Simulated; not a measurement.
Cartesian coordinates in Å:
```
C 0.099 1.029 0.135
Si 0.007 -0.796 -0.060
F 1.443 -1.440 0.140
Cl -1.222 -1.631 1.330
Br -0.685 -1.362 -2.071
H 0.460 1.277 1.136
H 0.784 1.449 -0.604
H -0.886 1.475 -0.005
```

Total charge 0; spin multiplicity 1.

Q: List the CAM-B3LYP/def2-TZVPP orbital energies in eV. (Best estimate.)

A: The calculation gave: Occupied: -13141.18, -2764.75, -1803.75, -1702.68, -1534.43, -1534.38, -1534.38, -673.97, -279.12, -259.54, -238.77, -198.58, -198.45, -198.45, -179.68, -179.50, -179.49, -148.04, -103.41, -103.41, -103.31, -74.02, -73.97, -73.96, -73.82, -73.82, -35.17, -25.34, -23.78, -22.08, -17.22, -14.99, -14.90, -14.60, -13.75, -13.53, -12.29, -12.10, -11.32, -10.82, -10.25, -10.13. Lowest empty: 1.29, 1.89, 2.15, 2.49, 3.39, 3.44, 3.71, 4.64.
